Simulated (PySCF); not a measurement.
# TiF4(dme): computed shieldings and shifts

TiF4(dme), C4H10F4O2Ti, point group C2.

Geometry:
```csv
atom,x (Å),y (Å),z (Å)
Ti1,-1.312,-1.239,-0.020
F2,-0.976,-0.927,1.707
F3,-0.951,-0.892,-1.736
O4,0.966,-0.989,0.008
C5,1.680,-1.542,-1.081
C6,1.314,0.335,0.371
C7,0.394,1.313,-0.334
O8,-0.952,1.019,-0.002
C9,-1.492,1.738,1.090
H10,2.754,-1.583,-0.837
H11,1.517,-0.972,-2.008
H12,1.296,-2.560,-1.221
H13,1.187,0.400,1.462
H14,2.370,0.534,0.126
H15,0.636,2.353,-0.062
H16,0.475,1.206,-1.425
H17,-1.490,2.816,0.862
H18,-0.939,1.540,2.022
H19,-2.525,1.390,1.214
F20,-3.030,-0.956,-0.001
F21,-1.109,-2.968,-0.063
```

GIAO calculations in PySCF 2.14 on the PBE0-D3(BJ)/def2-SVP structure: isolated species, non-relativistic, equivalent atoms averaged; basis pcSseg-1 (pcSseg-2 on Ti).

Q: Give the isotropic shieldings (ppm) with B3LYP, PBE, PBE0.

A: 
| atoms | environment | B3LYP | PBE | PBE0 |
| --- | --- | --- | --- | --- |
| Ti1 | Ti bonded to 4 F, 2 O | 56 | -58 | 101 |
| F20/F21 | fluorine bonded to Ti | -148.6 | -159.4 | -134.3 |
| F2/F3 | fluorine bonded to Ti | -68.6 | -91.8 | -54.3 |
| O4/O8 | oxygen bonded to 2 C, Ti | 289.7 | 280.7 | 298.2 |
| C6/C7 | carbon bonded to C, O, 2 H | 108.0 | 107.6 | 114.5 |
| C5/C9 | carbon bonded to O, 3 H | 118.0 | 118.0 | 124.0 |
| H13/H14/H15/H16 | hydrogen on a carbon bonded to C, O | 27.68 | 27.42 | 27.58 |
| H10/H11/H12/H17/H18/H19 | hydrogen on a carbon bonded to O | 27.79 | 27.57 | 27.69 |
| HOMO–LUMO gap (eV) | – | 6.08 | 4.10 | 6.64 |

Q: And the chemical shifts, against references computed in the same way?

A: 
```
                  atoms  nucleus, reference  B3LYP    PBE   PBE0
                    Ti1         49Ti, TiCl4  -1058   -929  -1041
                F20/F21          19F, CFCl3  320.5  304.2  311.6
                  F2/F3          19F, CFCl3  240.6  236.6  231.5
                  O4/O8            17O, H2O   44.3   53.9   36.4
                  C6/C7            13C, TMS   71.2   72.4   69.9
                  C5/C9            13C, TMS   61.3   62.1   60.4
        H13/H14/H15/H16             1H, TMS   3.70   3.78   3.69
H10/H11/H12/H17/H18/H19             1H, TMS   3.60   3.63   3.58
```

Q: Which part of the shielding of Ti1 depends on the functional?

A: Diamagnetic: B3LYP 1609, PBE 1611, PBE0 1609 ppm; paramagnetic: B3LYP -1553, PBE -1669, PBE0 -1509 ppm. The diamagnetic part, set mainly by inner electrons, hardly moves; the paramagnetic part goes with low-lying magnetically allowed excitations and carries the spread.

Q: What couplings does PBE/pcJ-1 (pcSseg-1 on Ti) (spin–dipole term only in couplings to heteroatoms) give?

A: 1J(C5,H10) = 138.4, 1J(C6,H13) = 137.8, 2J(F2,F3) = 164.3, 2J(F20,F21) = 133.2, 2J(F2,F20) = 59.6, 2J(H13,H14) = -12.7, 2J(F2,O4) = -12.6, 2J(H10,H11) = -9.6, 2J(O4,H13) = -7.1, 2J(O4,F20) = -7.0, 2J(O4,H10) = -5.7, 3J(C5,H13) = 6.4, 3J(F2,C5) = 5.5, 3J(C6,H10) = 5.4 Hz (averaged over equivalent pairs; isotopes 13C, 1H, 19F, 17O).

The averaged H atoms aren't alike in the static structure (σ from 27 to 29 ppm); the average presumes fast exchange among these sites. Unscaled 19F shifts against computed CFCl3 carry errors that often reach 10 to 50 ppm. Experimental scales use liquid or dissolved standards, which lie at an offset from isolated H2O (liquid H2O: subtract about 36 ppm).

Wall-clock times with 21 atoms in the input: B3LYP/pcSseg-1 Ti:pcSseg-2 NMR shielding, 49 s; PBE/pcSseg-1 Ti:pcSseg-2 NMR shielding, 58 s; PBE0/pcSseg-1 Ti:pcSseg-2 NMR shielding, 66 s; PBE/pcJ-1 Ti:pcSseg-1 indirect spin-spin coupling, 81 s. They ran on 2 threads of Intel Xeon Platinum 8559C. Each time covers all that its run computed. The hosts were shared with other jobs, which can slow a run.
